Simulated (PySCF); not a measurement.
Whose spectrum? (ribbon)

All values: TDDFT B3LYP/6-31G*, gas phase, PySCF SCF with an in-house response code, fitting set def2-universal-JFIT up to Ne and JKFIT beyond, grid level 1 (kernel 0), vertical, one conformer each, geometries GFN2-xTB; core orbitals frozen in the response, virtual orbitals above 1.5 Eh left out. The lowest 6 singlets were sought, and the brightest is taken among them. The runs took 3 to 20 CPU minutes each on shared server CPUs.

Some members have small gaps, where a closed-shell solution may not be the ground state.

One system has its HOMO at -3.98 eV, its LUMO at -3.04 eV and these singlet states:

```
state    eV      f
   S1  0.94  0.095
   S2  1.53  0.000
   S3  1.79  0.001
   S4  2.41  0.001
   S5  2.50  0.001
   S6  2.57  0.021
```

**Question.** Which is it?
A. c1ccc2c(c1)c1ccc3cc4cccc5c6cccc7cc8ccc2c2c8c(c76)c(c45)c3c12 (C34H16)
B. c1ccc2c(c1)c1ccc3cccc4c5cccc6ccc2c(c65)c1c34 (C26H14)
C. c1ccc2c(c1)c1ccc3cc4cc5cc6cccc7c8cccc9cc%10cc%11cc%12ccc2c2c%12c%12c%11c%11c%10c(c98)c(c67)c5c%11c4c%12c3c12 (C50H20)
D. c1ccc2c(c1)c1ccc3cc4cc5cccc6c7cccc8cc9cc%10ccc2c2c%10c%10c9c(c87)c(c56)c4c%10c3c12 (C42H18)

**Answer.** C.

**Question.** How do the candidates compare?

**Answer.** 
```csv
system,HOMO / eV,LUMO / eV,S1 / eV,f(S1),brightest state sought / eV
c1ccc2c(c1)c1ccc3cc4cc5cc6cccc7c8cccc9cc%10cc%11cc%12ccc2c2c%12c%12c%11c%11c%10c(c98)c(c67)c5c%11c4c%12c3c12,-3.98,-3.04,0.94,0.095,0.94
c1ccc2c(c1)c1ccc3cc4cc5cccc6c7cccc8cc9cc%10ccc2c2c%10c%10c9c(c87)c(c56)c4c%10c3c12,-4.18,-2.79,1.37,0.153,1.37
c1ccc2c(c1)c1ccc3cc4cccc5c6cccc7cc8ccc2c2c8c(c76)c(c45)c3c12,-4.50,-2.38,2.01,0.211,2.01
c1ccc2c(c1)c1ccc3cccc4c5cccc6ccc2c(c65)c1c34,-5.02,-1.77,3.01,0.230,4.17
```

Hardware used for the timed runs behind this: 2 to 4 threads of Arm Neoverse N1 or Arm Neoverse V1. The hosts were shared with other jobs.
